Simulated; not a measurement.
Isolated molecules relaxed with PBE0-D4/def2-TZVP; ΔE leaves out vibrations. CBS: MP2 limit from def2 TZ/QZ plus the TZ coupled-cluster correction, frozen cores. This one scheme is used for every species. For Ga outer-core shells are correlated without core-valence functions, which leaves a few kJ/mol of doubt a bond. Scalar relativity is left out up to krypton. One conformer a species, not always the lowest.

Reaction (hydrogenolysis of a Ga–N bond): `NC[NH][GaH][Cl]` + H₂ → `[Cl][GaH2]` + `NCN`

```csv
species,MP2/def2-TZVPP energy (Eh)
`NC[NH][GaH][Cl]`,-2534.16791
H₂,-1.16460
`[Cl][GaH2]`,-2384.39056
`NCN`,-150.92349
```

**Question.** Work out ΔE.

**Answer.** ΔE = (-2384.39056) + (-150.92349) − (-2534.16791) − (-1.16460) = 0.01846 Eh = +48.5 kJ/mol. CCSD(T)/CBS gives +41.5 kJ/mol.

Largest T1 diagnostic among the species: 0.013.

From PBE to PBE0 (25 % exact exchange), in def2-TZVPP and without D4, ΔE moves by −4.6 kJ/mol. The D4 term adds +11.8 kJ/mol with B3LYP and +6.6 kJ/mol with PBE0; it sums over pairs of atoms, weighted by their polarisabilities, and B3LYP, whose exchange is more repulsive, gets the larger term. In def2-TZVPP, CCSD(T) changes the Hartree–Fock value by +30.5 kJ/mol (the triples alone add +6.2 kJ/mol) and MP2 changes it by +39.5 kJ/mol.

B3LYP here is the variant with VWN-RPA as its local correlation; programs differ in this.

Wall times of runs on species here (2 to 11 atoms): PBE0-D4/def2-TZVPP single point (4 runs), 0.05 to 3.4 s each; PBE0-D4/def2-TZVP vibrational analysis (3 runs), 0.15 to 65 s each; PBE0-D4/def2-TZVP relaxation (4 runs), 0.15 to 35 s each; CCSD(T)/def2-TZVPP single point (4 runs), 0.1 s to 4.1 min each. They ran on 2 to 4 threads of Arm Neoverse V1 or Arm Neoverse V2 (where recorded). Some hosts were shared, and the program was a development build.
